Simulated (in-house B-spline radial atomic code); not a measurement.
Orbital energies and mean radii along the 37-electron series, configuration [Kr] 4d1. The effective charge is n√(-2ε), a non-relativistic measure. Computed with a radial B-spline atomic code at the basis-set limit: Dirac-Hartree-Fock, average of the configuration, finite nuclei.

```tsv
ion	Z	energy of 4d3/2 (Eh)	mean radius of 4d3/2 (bohr)	energy of 3d3/2 (Eh)	mean radius of 3d3/2 (bohr)	energy of 4p1/2 (Eh)	mean radius of 4p1/2 (bohr)	effective charge of 4d3/2
Am58+	95	-133.96	0.28546	-269.77	0.12678	-156.17	0.27337	65.473
Cm59+	96	-138.26	0.28121	-277.89	0.12504	-161.42	0.26882	66.515
Bk60+	97	-142.63	0.27707	-286.13	0.12335	-166.79	0.26437	67.559
Cf61+	98	-147.07	0.27304	-294.5	0.1217	-172.27	0.26002	68.603
Es62+	99	-151.59	0.26913	-303	0.12008	-177.87	0.25576	69.648
Fm63+	100	-156.17	0.26531	-311.62	0.1185	-183.59	0.2516	70.693
Md64+	101	-160.83	0.26159	-320.37	0.11696	-189.44	0.24752	71.739
No65+	102	-165.55	0.25797	-329.25	0.11545	-195.41	0.24352	72.785
Lr66+	103	-170.35	0.25444	-338.26	0.11398	-201.51	0.2396	73.833
Rf67+	104	-175.22	0.25099	-347.39	0.11253	-207.74	0.23576	74.881
Db68+	105	-180.17	0.24763	-356.66	0.11112	-214.11	0.23199	75.93
Sg69+	106	-185.18	0.24435	-366.05	0.10974	-220.61	0.22828	76.979
```

(1) How does the screening of 4d3/2 change?

## Answers

(1) Z less the effective charge goes from 29.53 at Z = 95 to 29.02 at Z = 106; as the effective charge is taken from the energy by the non-relativistic formula, relativistic binding enters this too.

Run times: 12 timed runs behind this needed 0.59 to 1.3 s of wall time each (median 0.68 s), on one thread (processor not recorded).
